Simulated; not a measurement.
`NC[SiH2]P` + `C#CBO` → `C#CBP` + `NC[SiH2]O`  (redistribution)

Computed with an electronic-structure code on PBE0-D4/def2-TZVP structures; ΔE is electronic, products minus reactants. CCSD(T)/CBS adds triple-zeta CCSD(T) − MP2 to the extrapolated MP2 energy (def2 sets, frozen cores). Functionals use def2-TZVPP. B3LYP here is the variant with VWN-RPA as its local correlation; programs differ in this. One conformer a species, not always the lowest.

`NC[SiH2]P`:

Z-matrix (Å, degrees):
```
C
Si 1 1.884
N 1 1.456 2 110.5
H 1 1.096 2 106.6 3 118.4
H 1 1.103 2 108.9 3 -127.5
P 2 2.261 1 108.0 3 57.1
H 2 1.490 1 109.5 3 179.9
H 2 1.486 1 110.7 3 -59.7
H 3 1.012 1 111.4 2 -178.5
H 3 1.012 1 111.3 2 -58.8
H 6 1.419 2 94.2 1 178.4
H 6 1.421 2 94.2 1 84.3
```

`C#CBO`:

Cartesian coordinates in Å:
```
C 0.119 1.459 1.079
C -0.011 0.397 0.520
B -0.180 -0.954 -0.176
O 0.044 -1.094 -1.501
H 0.233 2.394 1.577
H -0.514 -1.927 0.428
H 0.309 -0.274 -1.927
```

`C#CBP`:

Cartesian coordinates in Å:
```
C -1.730 -1.236 -0.787
C -0.981 -0.338 -0.479
B -0.043 0.765 -0.077
P 1.774 0.423 0.238
H -2.395 -2.022 -1.060
H -0.410 1.902 -0.089
H 1.742 -0.798 0.945
H 2.043 1.303 1.309
```

`NC[SiH2]O`:

Z-matrix (Å, degrees):
```
C
Si 1 1.883
N 1 1.468 2 106.3
H 1 1.095 2 107.0 3 -115.4
H 1 1.099 2 113.3 3 127.2
O 2 1.646 1 106.4 3 47.0
H 2 1.485 1 112.7 3 166.2
H 2 1.493 1 108.9 3 -73.1
H 3 1.012 1 111.5 2 -167.9
H 3 1.013 1 110.6 2 73.3
H 6 0.965 2 110.3 1 -27.5
```

Problem. Is it downhill or uphill in electronic energy at CCSD(T)/CBS, and by how much? (Estimate.)

Solution. The calculation gave: Uphill: ΔE = +35.9 kJ/mol.

Problem. What do these levels give: r2SCAN-D4, PBE0-D4, B3LYP-D4, PBE, PBE0, HF/def2-TZVPP, SCS-MP2/def2-TZVPP, CCSD/def2-TZVPP, CCSD(T)/def2-TZVPP, HF/def2-QZVPP, SCS-MP2/def2-QZVPP, MP2/CBS(def2)? (An estimate is asked.)

Solution. The program gave: r2SCAN-D4 32.1, PBE0-D4 40.1, B3LYP-D4 35.4, PBE 39.3, PBE0 38.9, HF/def2-TZVPP 31.5, SCS-MP2/def2-TZVPP 34.3, CCSD/def2-TZVPP 36.3, CCSD(T)/def2-TZVPP 36.8, HF/def2-QZVPP 30.9, SCS-MP2/def2-QZVPP 33.7, MP2/CBS(def2) 33.6 kJ/mol.

Largest T1 diagnostic among the species: 0.017.

In def2-TZVPP, CCSD(T) changes the Hartree–Fock value by +5.3 kJ/mol (the triples alone add +0.4 kJ/mol) and MP2 changes it by +3.0 kJ/mol.

Wall times of runs on species here (7 to 12 atoms): PBE0-D4/def2-TZVPP single point (4 runs), 1.7 to 3.3 s each on 2 to 4 threads; B3LYP-D4/def2-TZVPP single point (4 runs), 2.4 to 5.5 s each on 2 to 4 threads; r2SCAN-D4/def2-TZVPP single point (4 runs), 3.2 to 6 s each on 2 to 4 threads; PBE0-D4/def2-TZVP relaxation (4 runs), 14 to 44 s each on 2 to 4 threads; CCSD(T)/def2-TZVPP single point (4 runs), 27 s to 6.1 min each on 2 to 4 threads; PBE0-D4/def2-TZVP vibrational analysis (3 runs), 57 s to 2.5 min each on 2 threads. They ran on Arm Neoverse V1 or Arm Neoverse V2. The hosts were shared, so the times are rough. The program was a development build.
